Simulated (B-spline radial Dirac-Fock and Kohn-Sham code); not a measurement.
Compton profile of Bk⁷³⁺

System: Bk⁷³⁺, configuration [Ar] 3d6.

Level of theory: the impulse approximation on Dirac-Fock orbitals of the configuration average with a finite nucleus; a B-spline atomic structure program. pz is in atomic units of momentum; subshell profiles are per electron, for a selection of subshells; open shells are spread over both j values by their weights.

```tsv
pz	J total	J 2s1/2	J 3s1/2	J 3d5/2
0	0.5680	0.0244	0.0510	0.0221
1	0.5666	0.0244	0.0504	0.0221
1.2	0.5659	0.0243	0.0501	0.0221
1.4	0.5652	0.0243	0.0497	0.0221
1.6	0.5643	0.0243	0.0494	0.0221
1.8	0.5633	0.0242	0.0489	0.0221
2	0.5622	0.0242	0.0484	0.0221
2.5	0.5589	0.0240	0.0471	0.0221
3	0.5549	0.0239	0.0454	0.0221
4	0.5447	0.0235	0.0415	0.0221
5	0.5316	0.0229	0.0370	0.0221
7	0.4972	0.0216	0.0274	0.0220
10	0.4298	0.0190	0.0150	0.0212
15	0.3071	0.0141	0.00541	0.0177
20	0.2101	0.00940	0.00428	0.0122
30	0.1050	0.00329	0.00295	0.00398
40	0.05737	0.00109	0.000962	0.00109
60	0.02091	0.000581	0.000143	9.13e-05
100	0.005310	0.000374	0.000101	1.92e-06
```

J(0) = 0.5680. The 3p3/2 subshell gives the largest part, 23 %.

Mean momentum ⟨p⟩ by subshell (a.u.): 1s1/2 124, 2s1/2 44.2, 2p1/2 56.9, 2p3/2 44.3, 3s1/2 22.7, 3p1/2 26.8, 3p3/2 23.2, 3d3/2 27.6, 3d5/2 26.5.

Values without a named source are computed, but for edge energies of neutral atoms, which are taken from tables.
